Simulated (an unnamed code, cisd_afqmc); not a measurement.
Species: CH₃N, charge 0, singlet. CH3N (SMILES [CH]N).
wB97X-D3(BJ)/def2-SVP geometry:
```xyz
5

C      0.0380    -0.1094     0.7830
N      0.0799     0.0778    -0.5150
H     -1.0459    -0.2062     1.0365
H     -0.7219     0.1234    -1.1506
H      0.9800     0.1944    -0.9790
```

Total energies in cc-pVTZ, 12 correlated electrons, 2 frozen orbitals. UHF or UKS for unpaired electrons; spin-orbit terms are left out. Cores are frozen in correlated methods. No relativity. AFQMC is phaseless with a CISD trial state; ± is one standard error, without the phaseless bias. Outlying blocks are dropped, and bars are widened where a walk drifts. Over all cases where full CI ran beside it in this data, AFQMC minus full CI had a median of +0.1 mEh and passed +0.4 mEh in a tenth of the cases.

```json
[
 {"method": "HF", "program": "unnamed code", "energy (Eh)": "-94.01729", "minus AFQMC/CISD (mEh)": "399.3 ± 0.2"},
 {"method": "MP2", "program": "unnamed code", "energy (Eh)": "-94.37796", "minus AFQMC/CISD (mEh)": "38.6 ± 0.2"},
 {"method": "CCSD", "program": "unnamed code", "energy (Eh)": "-94.39978", "minus AFQMC/CISD (mEh)": "16.8 ± 0.2"},
 {"method": "CCSD(T)", "program": "unnamed code", "energy (Eh)": "-94.41544", "minus AFQMC/CISD (mEh)": "1.1 ± 0.2"},
 {"method": "AFQMC/CISD", "program": "cisd_afqmc", "energy (Eh)": "-94.4165 ± 0.0002", "minus AFQMC/CISD (mEh)": "0.0"}
]
```

The unnamed code is a program for electronic structure.
